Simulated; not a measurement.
Saddle point of CH6O2SSi, closed shell (CH₄OSSi ([OH][C]([SiH3])[S]) + H₂O → CH₄OSSi ([O][C]([SiH3])[SH]) + H₂O; bonds formed: H1–O7, S5–H6; bonds broken: H1–O2, H6–O7), PBE0-D4/def2-TZVP structure:

```
atom    x (Å)    y (Å)    z (Å)
  H1  -0.6773  -1.5626  -0.8248
  O2  -0.9469  -0.5418   0.0724
  C3   0.0779   0.1701   0.1873
 Si4  -0.0350   1.6531   1.3914
  S5   1.5486  -0.0976  -0.6444
  H6   0.8261  -1.4219  -1.3536
  O7  -0.0940  -2.1675  -1.5069
  H8  -1.1530   2.5164   0.9345
  H9   1.2390   2.4083   1.4036
 H10  -0.3396   1.1128   2.7396
 H11  -0.4459  -2.0695  -2.3992
```

Energies are electronic, without zero-point energy. Barriers and step energies count from the start structure reached by relaxing down the imaginary mode; all methods use the PBE0-D4 structures, on which another method's saddle can fall below an end. Program: an electronic-structure code. Basis: def2-TZVPP, with def2-QZVPP for the basis limit. Cores are frozen in the correlated methods. B3LYP uses VWN-RPA correlation. Extrapolation: Hartree–Fock as exp(−7.88 √X), correlation as X^−2.97.

```json
{"method": "SPW92", "barrier (eV)": "0.140", "step energy (eV)": "0.257"}
{"method": "PBE-D4", "barrier (eV)": "?", "step energy (eV)": "0.094"}
{"method": "BLYP-D4", "barrier (eV)": "0.433", "step energy (eV)": "0.034"}
{"method": "r2SCAN-D4", "barrier (eV)": "0.393", "step energy (eV)": "0.099"}
{"method": "B97M-V", "barrier (eV)": "0.589", "step energy (eV)": "0.060"}
{"method": "PBE0-D4", "barrier (eV)": "0.484", "step energy (eV)": "0.135"}
{"method": "B3LYP-D4", "barrier (eV)": "0.549", "step energy (eV)": "0.080"}
{"method": "r2SCAN0-D4", "barrier (eV)": "0.521", "step energy (eV)": "0.141"}
{"method": "BHLYP-D4", "barrier (eV)": "0.732", "step energy (eV)": "0.108"}
{"method": "CAM-B3LYP-D4", "barrier (eV)": "0.580", "step energy (eV)": "0.104"}
{"method": "wB97X-V", "barrier (eV)": "0.598", "step energy (eV)": "0.081"}
{"method": "wB97M-V", "barrier (eV)": "0.637", "step energy (eV)": "0.131"}
{"method": "B2PLYP", "barrier (eV)": "?", "step energy (eV)": "0.099"}
{"method": "PBE-QIDH", "barrier (eV)": "0.582", "step energy (eV)": "0.160"}
{"method": "RPA on PBE", "barrier (eV)": "0.618", "step energy (eV)": "0.085"}
{"method": "HF", "barrier (eV)": "1.091", "step energy (eV)": "0.030"}
{"method": "MP2", "barrier (eV)": "?", "step energy (eV)": "0.152"}
{"method": "CCSD", "barrier (eV)": "0.742", "step energy (eV)": "0.097"}
{"method": "CCSD(T)", "barrier (eV)": "0.651", "step energy (eV)": "0.117"}
```

Question: Fill in the withheld barriers. (Judge from chemistry; the value comes from the calculation.)

Answer: By the calculation: PBE-D4 0.331; B2PLYP 0.588; MP2 0.581 eV. Each is the energy of the saddle less that of the start structure, by the same method.

For comparison, the barrier by CCSD(T) at an estimated basis limit (MP2 extrapolated from triple and quadruple zeta, plus CCSD(T) − MP2 in triple zeta) is 0.659 eV.

The T1 diagnostic stays at or below 0.018.

Labels in which every atom is bracketed show which atoms are joined, not bond orders.

For scale, one of the runs: CCSD(T)/def2-TZVPP, 261 basis functions, launched by `dft run in.yaml --threads 8 --pin off --events-out ev --progress --plain --max-ram 19148MiB`. Time: 89 s of wall clock on 8 CPU threads of an AMD EPYC 7R43; the host was shared. Peak host memory: 6.2 GiB.
